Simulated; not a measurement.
Results of a calculation; reference values are marked as such.
These are the eigenvalues of the occupied orbitals of an atom or ion with whole-number occupations (eV). Code: a radial shooting solver on a logarithmic mesh with Libxc functionals. Model: non-relativistic Kohn-Sham, PBE, spin-polarised, spherical densities, point nucleus.

1s down: -107392.2
1s up: -107392.2
2s up: -18753.70
2s down: -18753.63
2p up: -18164.69
2p down: -18164.65
3s up: -4781.074
3s down: -4780.000
3p up: -4490.921
3p down: -4489.937
3d up: -3948.819
3d down: -3948.102
4s up: -1231.338
4s down: -1230.948
4p up: -1095.899
4p down: -1095.479
4d up: -842.9949
4d down: -842.4817
4f up: -491.4568
4f down: -490.6291
5s up: -276.8270
5s down: -273.1282
5p up: -223.4585
5p down: -219.5660
5d up: -129.7149
5d down: -125.4536
6s up: -49.2122
6s down: -46.3024
6p up: -34.4924
6p down: -32.2005
5f up: -23.1272

Which element is it, and in what charge state? The configuration may be excited. Open shells, if any, are filled with parallel spins first.

Answer. Z = 95, americium, charge +2: Am2+ in [Rn] 5f7. The list shows which subshells hold electrons but not how many an open one holds; the 1s level, -3946.6 hartree, gives Z - s = 88.8 by -(Z - s)^2/2, which with screening narrows Z to a few neighbours, and the depths of the outer levels then fix element, charge and occupations together.

The calculation behind this took 0.47 s of wall time on one thread (processor not recorded).
